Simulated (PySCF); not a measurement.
Isomers of C3H5N. Gas-phase values, no solvent. One relaxed conformer stands for each flexible species; it need not be the lowest. Strings in code marks are SMILES.

The vertical ionisation energy (Delta-SCF) from two functionals at the same geometries (PBE0-D4/def2-TZVP), both in PySCF: PBE-D3(BJ)/def2-TZVP and PBE0-D4/def2-TZVP. Delta-SCF ions had no search for a lower state. 

```
species     PBE-D3(BJ)/def2-TZVP (eV)  PBE0-D4/def2-TZVP (eV)
----------  -------------------------  ----------------------
`C=C=NC`                         8.76                    8.83
`C1CC=1N`                        7.98                    8.06
`C=C=CN`                         8.08                    8.18
`C(C)=C=N`                       8.66                    8.77
`C#CCN`                          9.31                    9.57
`C1=CNC1`                        8.47                    8.50
`C#CNC`                          8.36                    8.47
`N=C1CC1`                        9.23                    9.44
`CCC#N`                         11.49                   11.80
`NC1C=C1`                        8.60                    8.75
```

Over these rows, drawn at random from the members with no instability flagged (it was tested for open shells, ions and some series alone), PBE minus PBE0-D4: mean -0.14 eV, from -0.31 eV to -0.03 eV.
